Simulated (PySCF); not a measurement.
Unrelated species, one level of theory. The calculation used TDDFT CAM-B3LYP/def2-SVPD, vertical, gas phase, core orbitals frozen in the response in PySCF 2.14.0, density-fitted response routines. Geometries: GFN2-xTB; one conformer of each isolated species. Triplets are in the Tamm–Dancoff approximation.

Question: Rank by computed lowest singlet excitation energy, lowest first.
A. `[SiH3]N1C=C(Cl)N=N1`
B. `CCC(=O)C[SiH3]`
C. `O=CC1=NN([SiH3])N=C1C=O`
D. `C=CC(C#N)C#N`
E. `Cc1ccc(F)cc1`
F. `CO[SiH]1CCC1`

Answer: C (3.53 eV), B (4.54 eV), E (5.34 eV), A (5.65 eV), F (6.86 eV), D (7.61 eV).

| SMILES | S1 (eV) | first f ≥ 0.01 (nm) | f (S1) | gap (eV) | LUMO (eV) | S1 mainly |
| --- | --- | --- | --- | --- | --- | --- |
| O=Cc1nn([SiH3])nc1C=O | 3.53 | 224 | 0.000 | 7.76 | -1.50 | H→L (74%) |
| CCC(=O)C[SiH3] | 4.54 | 181 | 0.002 | 9.27 | 0.57 | H→L (87%) |
| Cc1ccc(F)cc1 | 5.34 | 232 | 0.021 | 8.73 | 0.55 | H→L (76%) |
| [SiH3]n1cc(Cl)nn1 | 5.65 | 202 | 0.006 | 9.15 | 0.41 | H-1→L (83%) |
| CO[SiH]1CCC1 | 6.86 | 181 | 0.026 | 9.98 | 1.17 | H→L (68%) |
| C=CC(C#N)C#N | 7.61 | 163 | 0.443 | 10.38 | -0.02 | H→L (90%) |

H and L stand for HOMO and LUMO.

Mean S1 by what the SMILES shows (count): a double or triple bond but no aromatic ring 6.07 eV (2); an aromatic ring 4.84 eV (3).

Run times: 6 timed runs behind this (TDDFT CAM-B3LYP/def2-SVPD; inputs of 11 to 16 atoms) needed 22 to 71 s of wall time each (median 69 s), on one thread of various Arm Neoverse and Intel Xeon processors (where recorded). Some hosts were shared with other jobs, which can slow a run.
